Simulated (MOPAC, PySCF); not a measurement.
C2H4OS, SMILES `CSC=O` (C–S–C–O torsion 0°), neutral singlet in the gas phase. 

Cartesian coordinates (Å):
SMILES: CSC=O
```xyz
8

C     -1.1438     0.0145     0.3798
S      0.3018    -1.0537     0.5282
C      1.4771    -0.1391    -0.4176
O      1.2879     0.9089    -0.9799
H     -1.4549     0.3454     1.3691
H     -0.8507     0.8708    -0.2302
H     -1.9525    -0.5322    -0.1022
H      2.4472    -0.6689    -0.4300
```
Charge 0, spin multiplicity 1.

All levels are single points at this geometry (r2SCAN-D4/def2-TZVP); Pople sets use spherical d functions. Orbital energies aren't observables, and empty levels follow the basis.

B3LYP/LANL2DZ in PySCF gives HOMO (eV) = -7.34.

**Question.** Estimate the HOMO (eV) from each of these levels: r2SCAN-D4/def2-TZVP in PySCF; B3LYP/3-21G in PySCF; B3LYP/6-31G* in PySCF; PBE/6-31G* in PySCF; SVWN5/6-31G* in PySCF; HF/STO-3G in PySCF; AM1 in MOPAC; PM7 in MOPAC.

**Answer.** 
```json
[
 {"level": "r2SCAN-D4/def2-TZVP in PySCF", "HOMO (eV)": "-6.64"},
 {"level": "B3LYP/3-21G in PySCF", "HOMO (eV)": "-7.14"},
 {"level": "B3LYP/6-31G* in PySCF", "HOMO (eV)": "-7.14"},
 {"level": "PBE/6-31G* in PySCF", "HOMO (eV)": "-6.10"},
 {"level": "SVWN5/6-31G* in PySCF", "HOMO (eV)": "-6.22"},
 {"level": "HF/STO-3G in PySCF", "HOMO (eV)": "-7.27"},
 {"level": "AM1 in MOPAC", "HOMO (eV)": "-9.57"},
 {"level": "PM7 in MOPAC", "HOMO (eV)": "-9.42"}
]
```
